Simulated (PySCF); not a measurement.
Isomers of C7H13N3.

All values: PBE0/pcSseg-1 (PySCF) at GFN2-xTB geometries, gas phase, one conformer each.

Task: Rank by dipole moment, highest first.
A. `[CH3:1][CH2:2][CH2:3][CH2:4][n:5]1[n:6][n:7][cH:8][c:9]1[CH3:10]` with C1–C2–C3–C4 178°, C2–C3–C4–N5 -179°, C3–C4–N5–N6 88°
B. `CC1=CN=NN1C(C)(C)C`
C. `Cc1cn(C(C)(C)C)nn1`
D. `[CH3:1][c:2]1[cH:3][n:4][n:5]([CH2:6][CH:7]([CH3:8])[CH3:9])[n:10]1` with N4–N5–C6–C7 93°, N5–C6–C7–C8 -68°
E. `[CH3:1][CH2:2][C:3]([CH3:4])([CH3:5])[n:6]1[cH:7][cH:8][n:9][n:10]1` with C1–C2–C3–C4 176°, C2–C3–N6–C7 59°
F. `[CH3:1][c:2]1[n:3][n:4]([CH:5]([CH3:6])[CH3:7])[n:8][c:9]1[CH3:10]` with N3–N4–C5–C6 119°

Result: A (5.22 D), B (4.95 D), E (4.61 D), C (4.39 D), D (0.47 D), F (0.22 D).

Task: Rank by HOMO energy, highest first.
A. `[CH3:1][CH2:2][C:3]([CH3:4])([CH3:5])[n:6]1[cH:7][cH:8][n:9][n:10]1` with C1–C2–C3–C4 176°, C2–C3–N6–C7 59°
B. `[CH3:1][c:2]1[cH:3][n:4][n:5]([CH2:6][CH:7]([CH3:8])[CH3:9])[n:10]1` with N4–N5–C6–C7 93°, N5–C6–C7–C8 -68°
C. `Cc1cn(C(C)(C)C)nn1`
D. `[CH3:1][c:2]1[n:3][n:4]([CH:5]([CH3:6])[CH3:7])[n:8][c:9]1[CH3:10]` with N3–N4–C5–C6 119°

Result: D (-6.81 eV), C (-6.97 eV), B (-7.14 eV), A (-7.40 eV).

Task: Rank by LUMO energy, lowest first.
A. `[CH3:1][CH2:2][C@H:3]([CH3:4])[n:5]1[n:6][n:7][cH:8][c:9]1[CH3:10]` with C1–C2–C3–C4 -175°, C2–C3–N5–N6 59°
B. `[CH3:1][C:2]([CH3:3])([CH3:4])[CH2:5][n:6]1[cH:7][cH:8][n:9][n:10]1` with C2–C5–N6–C7 96°
C. `[CH3:1][c:2]1[n:3][n:4]([CH:5]([CH3:6])[CH3:7])[n:8][c:9]1[CH3:10]` with N3–N4–C5–C6 119°

Result: B (0.02 eV), A (0.22 eV), C (0.43 eV).

All values together:

```tsv
SMILES	μ (D)	HOMO (eV)	LUMO (eV)	lowest IAO charge (e)	highest IAO charge (e)	lowest Hirshfeld charge (e)	highest Hirshfeld charge (e)
CC(C)(C)Cn1ccnn1	4.55	-7.51	0.02	-0.423 (C)	+0.173 (H)	-0.147 (N)	+0.068 (H)
Cc1cn(C(C)(C)C)nn1	4.39	-6.97	0.28	-0.432 (C)	+0.168 (H)	-0.152 (N)	+0.080 (C)
Cc1cnnn1CC(C)C	5.06	-7.16	0.20	-0.433 (C)	+0.167 (H)	-0.151 (N)	+0.059 (H)
CCc1nnn(CC)c1C	4.86	-6.79	0.30	-0.431 (C)	+0.173 (H)	-0.152 (N)	+0.057 (H)
CCC(C)(C)n1ccnn1	4.61	-7.40	0.18	-0.421 (C)	+0.170 (H)	-0.151 (N)	+0.078 (C)
Cc1nn(C(C)C)nc1C	0.22	-6.81	0.43	-0.435 (C)	+0.165 (H)	-0.143 (N)	+0.095 (N)
CCCCn1nncc1C	5.22	-7.13	0.24	-0.434 (C)	+0.167 (H)	-0.152 (N)	+0.059 (H)
Cc1cnnn1C(C)(C)C	4.95	-7.08	0.31	-0.427 (C)	+0.164 (H)	-0.154 (N)	+0.080 (C)
CC[C@H](C)n1nncc1C	4.88	-7.12	0.22	-0.434 (C)	+0.167 (H)	-0.151 (N)	+0.059 (H)
CCC(C)(C)n1cnnc1	6.62	-7.02	0.48	-0.424 (C)	+0.171 (H)	-0.171 (N)	+0.082 (C)
CC[C@H](C)n1cc(C)nn1	4.48	-7.09	0.26	-0.433 (C)	+0.166 (H)	-0.153 (N)	+0.062 (H)
Cc1cnn(CC(C)C)n1	0.47	-7.14	0.18	-0.436 (C)	+0.167 (H)	-0.139 (N)	+0.099 (N)
```

Conformers: `[CH3:1][C:2]([CH3:3])([CH3:4])[CH2:5][n:6]1[cH:7][cH:8][n:9][n:10]1` with C2–C5–N6–C7 96°; `[CH3:1][c:2]1[cH:3][n:4][n:5][n:6]1[CH2:7][CH:8]([CH3:9])[CH3:10]` with N5–N6–C7–C8 91°, N6–C7–C8–C9 -67°; `[CH3:1][CH2:2][c:3]1[n:4][n:5][n:6]([CH2:7][CH3:8])[c:9]1[CH3:10]` with C1–C2–C3–N4 99°, N5–N6–C7–C8 -100°; `[CH3:1][CH2:2][C:3]([CH3:4])([CH3:5])[n:6]1[cH:7][cH:8][n:9][n:10]1` with C1–C2–C3–C4 176°, C2–C3–N6–C7 59°; `[CH3:1][c:2]1[n:3][n:4]([CH:5]([CH3:6])[CH3:7])[n:8][c:9]1[CH3:10]` with N3–N4–C5–C6 119°; `[CH3:1][CH2:2][CH2:3][CH2:4][n:5]1[n:6][n:7][cH:8][c:9]1[CH3:10]` with C1–C2–C3–C4 178°, C2–C3–C4–N5 -179°, C3–C4–N5–N6 88°; `[CH3:1][CH2:2][C@H:3]([CH3:4])[n:5]1[n:6][n:7][cH:8][c:9]1[CH3:10]` with C1–C2–C3–C4 -175°, C2–C3–N5–N6 59°; `[CH3:1][CH2:2][C:3]([CH3:4])([CH3:5])[n:6]1[cH:7][n:8][n:9][cH:10]1` with C1–C2–C3–C4 -62°, C2–C3–N6–C7 -123°; `[CH3:1][CH2:2][C@H:3]([CH3:4])[n:5]1[cH:6][c:7]([CH3:8])[n:9][n:10]1` with C1–C2–C3–C4 -178°, C2–C3–N5–C6 61°; `[CH3:1][c:2]1[cH:3][n:4][n:5]([CH2:6][CH:7]([CH3:8])[CH3:9])[n:10]1` with N4–N5–C6–C7 93°, N5–C6–C7–C8 -68°.

Cost: 12 timed runs behind this (PBE0/pcSseg-1 NMR shielding; inputs of 23 atoms) needed 28 s to 3.1 min of wall time each (median 1.9 min), on one thread of various Arm Neoverse and Intel Xeon processors (where recorded). Some hosts were shared with other jobs.
